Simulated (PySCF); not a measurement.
Order these species by their calculated properties.

All species are isolated and taken at one optimised geometry (atoms past krypton carry core potentials, spin–orbit coupling is left out); the electronic structure was computed with PySCF and density fitting.

The conformers computed, where there is a choice (atom-mapped SMILES and torsion angles):
- `[CH2:1]=[C:2]([CH3:3])[Ge@@H:4]([CH3:5])[F:6]`: C1–C2–Ge4–C5 -115°
- `[CH3:1][O:2][C:3](=[O:4])[c:5]1[cH:6][cH:7][cH:8][cH:9][c:10]1[C:11](=[O:12])[O:13][CH3:14]`: C1–O2–C3–O4 -6°, O2–C3–C5–C6 140°, C9–C10–C11–O12 -38°, C10–C11–O13–C14 178°
- `[CH3:1][CH2:2][O:3][BH2-:4][PH3+:5]`: C1–C2–O3–B4 178°, C2–O3–B4–P5 -176°
- `[CH2:1]=[N:2]/[N:3]=[C:4](\[CH3:5])[CH2:6][CH3:7]`: C1–N2–N3–C4 -116°, N3–C4–C6–C7 109°
- `[Br:1][BH:2][CH:3]1[CH2:4][CH2:5][CH2:6]1`: Br1–B2–C3–C4 102°
- `[CH3:1][O:2][B:3]([F:4])[PH2:5]`: C1–O2–B3–F4 -1°, H–P5–B3–O2 -40°, H–P5–B3–O2 -136°

(1) Rank by electronic spatial extent ⟨r²⟩ about the centre of nuclear charge, lowest first (B3LYP/def2-SVPD at PBE0-D3(BJ)/def2-SVP geometries).
A. `N(/N=C(\C)CC)=C`
B. `CCO[BH2-][PH3+]`
C. `C=[C](C)[Ge@@H]([CH3])[F]`
D. `COC(=O)c1ccccc1C(=O)OC`

(2) Give the two extremes of that set in Å².

(3) Rank by static isotropic polarisability, highest first (B3LYP/def2-SVPD at PBE0-D3(BJ)/def2-SVP geometries).
A. `C=N/N=C(\C)CC`
B. `C=[CH][Sn]([CH]=C)([CH]=C)[O]C`
C. `C=[C](C)[Ge@@H]([CH3])[F]`
D. `COC(=O)c1ccccc1C(=O)OC`

(4) By how much do the two ends of that ranking differ?

(5) Rank by lowest singlet excitation, lowest first (TDDFT B3LYP/def2-SVPD at PBE0-D3(BJ)/def2-SVP geometries).
A. `CCO[BH2-][PH3+]`
B. `C=N/N=C(\C)CC`
C. `C=[C](C)[Ge@@H]([CH3])[F]`
D. `COC(=O)c1ccccc1C(=O)OC`

(6) Rank by smallest rotational constant, lowest first (PBE0-D3(BJ)/def2-SVP).
A. `BrBC1CCC1`
B. `C=[C](C)[Ge@@H]([CH3])[F]`
C. `COB(F)P`
D. `[CH3][In-]([CH3])([CH3])[CH3]`
E. `CCO[BH2-][PH3+]`
F. `c1(c(cccc1)C(OC)=O)C(OC)=O`

(7) By how much do the two ends of that ranking differ?

(8) Rank by HOMO energy, lowest first (B3LYP/def2-SVPD at PBE0-D3(BJ)/def2-SVP geometries).
A. `COC(=O)c1ccccc1C(=O)OC`
B. `CCO[BH2-][PH3+]`
C. `C=N/N=C(\C)CC`
D. `C=[CH][Sn]([CH]=C)([CH]=C)[O]C`

(9) Give the two extremes of that set in hartree.

(10) Rank by dipole moment, lowest first (B3LYP/def2-SVPD at PBE0-D3(BJ)/def2-SVP geometries).
A. `N(/N=C(\C)CC)=C`
B. `COC(=O)c1ccccc1C(=O)OC`
C. `C=[C](C)[Ge@@H]([CH3])[F]`
D. `CCO[BH2-][PH3+]`

## Answers

(1) C (911 bohr²), B (933 bohr²), A (975 bohr²), D (2636 bohr²).

(2) `C=[C](C)[Ge@@H]([CH3])[F]`: 255 Å²; `COC(=O)c1ccccc1C(=O)OC`: 738 Å².

(3) D (132.3 au), B (129.9 au), A (83.0 au), C (80.0 au).

(4) By 52.3 au, between `COC(=O)c1ccccc1C(=O)OC` and `C=[C](C)[Ge@@H]([CH3])[F]`.

(5) B (4.45 eV), D (4.77 eV), A (5.31 eV), C (6.53 eV).

(6) F (0.432 GHz), A (0.985 GHz), E (1.300 GHz), B (1.424 GHz), C (1.797 GHz), D (2.234 GHz).

(7) By 1.802 GHz, between `[CH3][In-]([CH3])([CH3])[CH3]` and `COC(=O)c1ccccc1C(=O)OC`.

(8) A (-7.50 eV), D (-6.86 eV), C (-6.59 eV), B (-6.35 eV).

(9) `COC(=O)c1ccccc1C(=O)OC`: -0.276 Eh; `CCO[BH2-][PH3+]`: -0.233 Eh.

(10) B (0.14 D), A (1.99 D), C (2.78 D), D (3.42 D).

Wall time of the runs: PBE0-D3(BJ)/def2-SVP geometry optimisation (6 runs, 10 to 24 atoms), 20 s to 3.5 min each; TDDFT B3LYP/def2-SVPD (5 runs, 15 to 24 atoms), 27 s to 5.5 min each. They ran on 1 to 2 threads of various AMD EPYC, Arm Neoverse and Intel Xeon processors (where recorded). Each time covers all that its run computed. Some hosts were shared with other jobs, which can slow a run.
